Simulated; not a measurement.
Initial-state core-level shifts of the uranium ion U+ when its valence configuration changes from [Rn] 5f3 7s2. All-electron calculation, Dirac Kohn-Sham, PBE, spin-unpolarised, spherical densities, finite nucleus; open shells fill j = l - 1/2 first; Fermi nuclear charge, rms radius 5.8571 fm. Program: a radial shooting solver on a logarithmic mesh with Libxc functionals. Shifts are changes of the shell-averaged eigenvalues in eV (positive: less bound); the change of the density at the nucleus, which sets a Mossbauer isomer shift, is in e/bohr^3, on a base of 6.135e+06.

\begin{tabular}{lrrrrr}
valence & 3p & 4d & 6s & 6p & density at nucleus \\ \hline
5f3 6d1 7s1 & +1.471 & +1.466 & +1.497 & +1.355 & -208.3 \\
5f3 7s1 7p1 & -0.947 & -0.949 & -0.953 & -0.914 & -165.6 \\
5f4 7s1 & +5.693 & +5.651 & +4.115 & +3.387 & -300.6 \\
5f2 6d1 7s1 7p1 & -6.057 & -5.983 & -3.866 & -3.142 & -48.3 \\
5f3 6d1 7p1 & +0.530 & +0.522 & +0.540 & +0.429 & -370.5 \\
5f3 6d0.5 7s1.5 & +0.752 & +0.749 & +0.761 & +0.687 & -107.1 \\
5f3 7p2 & -1.864 & -1.868 & -1.874 & -1.793 & -338.3 \\
5f2 7s1 7p2 & -8.731 & -8.642 & -6.417 & -5.457 & +10.8 \\
5f3 6d2 & +2.797 & +2.790 & +2.878 & +2.618 & -393.0 \\
\end{tabular}

Time and hardware: 10 timed runs behind this took 0.2 to 0.24 s of wall time each (median 0.21 s), on one thread (processor not recorded).
